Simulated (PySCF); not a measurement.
Two probes of the same atoms: core binding energy and nuclear shielding

C3H11AlO2S2.
Structure used (PBE0-D3(BJ)/def2-SVP), in Å, numbered top down from 1:
```
atom  x, y, z in Å
C1    -1.4016    1.5135   -0.9802
S2    -1.1320   -0.2754   -0.9832
Al3   -2.8948   -1.0593    0.5937
C4     0.2265   -0.4494    0.1862
S5     1.7815    0.1425   -0.5381
C6     2.9997   -0.3512    0.6634
O7     1.7247    1.6029   -0.5523
O8     2.0142   -0.6091   -1.7615
H9    -1.6183    1.8587    0.0402
H10   -2.2741    1.6821   -1.6253
H11   -0.5137    2.0127   -1.3862
H12   -2.5217    0.0025    1.7450
H13   -4.1982   -0.7936   -0.2909
H14   -2.3263   -2.5461    0.7829
H15    0.0214    0.1018    1.1168
H16    0.3246   -1.5263    0.3887
H17    3.9512    0.0215    0.2590
H18    3.0208   -1.4458    0.7337
H19    2.7854    0.1251    1.6282
```

Binding energies: delta-SCF UKS SCAN, pcX-2 on the ionised atom, pcseg-1 elsewhere, spin-free X2C (PySCF). Shieldings: GIAO HF/pcSseg-1, non-relativistic, same geometry.

```csv
atom,C 1s (eV)
C1,291.88
C4,292.46
C6,292.17
```

Problem. What are the absolute isotropic shieldings of these atoms?

Solution. 
| atom | environment | C 1s (eV) | isotropic shielding (ppm) |
| --- | --- | --- | --- |
| C1 | S-methyl carbon | 291.88 | 170.4 |
| C6 | S-methyl carbon | 292.17 | 150.3 |
| C4 | sp3 carbon bound to sulfur | 292.46 | 137.4 |

Problem. Among the listed atoms, is the one with the highest binding energy also the least shielded?

Solution. Yes: C4 has both (292.46 eV, 137.4 ppm).

By binding energy: C1 < C6 < C4. By shielding: C4 < C6 < C1.

One conformer (not necessarily the lowest) at the PBE0-D3(BJ)/def2-SVP geometry, without solvent, vibrations or thermal averaging.

Time and hardware: of two timed runs behind this (inputs of 19 atoms), the shorter took 22 s of wall time and the longer 3.9 min, on one thread of Arm Neoverse V1. Among them: HF/pcSseg-1 NMR shielding, 22 s. The hosts were shared with other jobs.
